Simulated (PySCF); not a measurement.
These are PBE-D3(BJ)/def2-TZVP // BP86-D3(BJ)/def2-SVP (PySCF 2.14.0) values and carry that method's errors. Isolated molecules, 0 K electronic values unless said otherwise. One relaxed conformer stands for a flexible species; it need not be the lowest. 

Reference species: [W(OH)6] (neutral, multiplicity 1).

- coordination number = 6
- HOMO = -7.12 eV

Changed species: [W(OH)5(CH3)] (1 of 6 OH replaced by CH3; the reference has 0 of 6 OH replaced by CH3).

Problem. Give the shifts of the coordination number and HOMO.

Solution. the coordination number is nearly the same; the HOMO goes up by 0.57 eV, to -6.55 eV.
